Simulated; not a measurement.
Ideal-gas functions of CH₂BF₂N, SMILES `C=NB(F)F` at 800 K and 1 bar, from a frequency run at PBE0-D4/def2-TZVP.

Molar mass 76.84 g/mol, point group Cs (symmetry number 1), electronic degeneracy 1, moments of inertia 52.896, 130.086, 175.025 u Å². Harmonic wavenumbers (cm⁻¹, unscaled): 139, 153, 378, 447, 643, 665, 800, 1127, 1214, 1344, 1414, 1556, 1900, 3019, 3101.

Use S(trans) = R[1.5 ln M + 2.5 ln T − 1.1517]; rotational temperatures θ = 24.2544 K / I; S(rot) = R[ln(√π/σ · √(T³/θAθBθC)) + 1.5]; for each mode x = 1.438777 ν̃/T, S = R[x/(eˣ − 1) − ln(1 − e⁻ˣ)] and H = RT x/(eˣ − 1); 1 cm⁻¹ = 0.0119627 kJ/mol; R = 8.31446 J/(mol·K).

Q: By hand: the entropy, in J/(mol·K).

A: Translation 183.5. Rotation: θ = 0.4585, 0.1864, 0.1386 K, giving 119.0. Vibration, mode by mode: 19.86, 19.07, 11.68, 10.35, 7.55, 7.30, 5.97, 3.73, 3.30, 2.74, 2.49, 2.03, 1.24, 0.24, 0.21, in all 97.8. Electronic 0.0. Sum 400.3 J/(mol·K).

Q: By hand: H − E and G − E in kJ/mol, counted from the electronic energy.

A: Zero-point energy ½ × 17900 × 0.0119627 = 107.1; thermal vibration 39.8; translation, rotation and pV give 4 RT = 26.6. H − E = 173.5 kJ/mol, and G − E = 173.5 − 800 × 400.3/1000 = -146.7 kJ/mol.

Vibration gives 24 % of the entropy, 19.9 J/(mol·K) of it from the mode under 150 cm⁻¹: soft modes count most, and the harmonic formula is weakest for them. The sum counts one conformer and one mirror image; others add a mixing term.

Wall-clock times of runs on this molecule (7 atoms): PBE0-D4/def2-TZVP relaxation, 28 s; PBE0-D4/def2-TZVP vibrational analysis, 74 s. They ran on 2 threads of Arm Neoverse V2. The hosts were shared, and the program was a development build.
